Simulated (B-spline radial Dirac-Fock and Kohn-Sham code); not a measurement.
These are calculated numbers from a radial atomic solver; the model is multi-electron Dirac-Fock with separately optimised hole states, Breit and Lamb-shift corrections added in first order. Free neutral atoms.

Task: Order these X-ray lines by photon energy, lowest first.
A. Sm Kβ3
B. Pu Kβ3
C. Po Kβ2'
D. Os Kα2
E. Tl Kα2
F. Ho Kβ2''

Result: A (45288.0 eV), F (55260.4 eV), D (61481.1 eV), E (70826.6 eV), C (92373.6 eV), B (116223.7 eV).
